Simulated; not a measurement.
Values are calculated unless marked as measured or tabulated.
Question: Coherent X-ray form factor from a spherical all-electron density. Code: a radial shooting solver on a logarithmic mesh with Libxc functionals. Model: scalar-relativistic Kohn-Sham, LDA (Slater exchange, VWN5 correlation), spin-polarised, spherical densities, finite nucleus; Fermi nuclear charge, rms radius of each element as measured or else 0.836 A^(1/3) + 0.57 fm.

sin(theta)/lambda (1/angstrom),f0 (electrons)
0.05,96.447
0.1,92.720
0.15,88.164
0.2,83.377
0.25,78.592
0.3,73.990
0.4,65.789
0.5,59.045
0.6,53.485
0.8,44.784
1,38.265
1.25,32.017
1.5,26.990
2,19.535

The species is in the configuration that NIST lists as its ground one. Which atom or ion scatters so?

Answer: Neutral californium, [Rn] 5f10 7s2. Extrapolating in s^2 from the first two rows gives f0(0) = 97.7, near the electron count 98; among species with that count, the fall with angle is slower the higher Z, and the table is that of Z = 98; from so few rows the species is fixed only to a neighbour or two.

The calculation behind this needed 2.2 s (wall time) on one thread (processor not recorded).
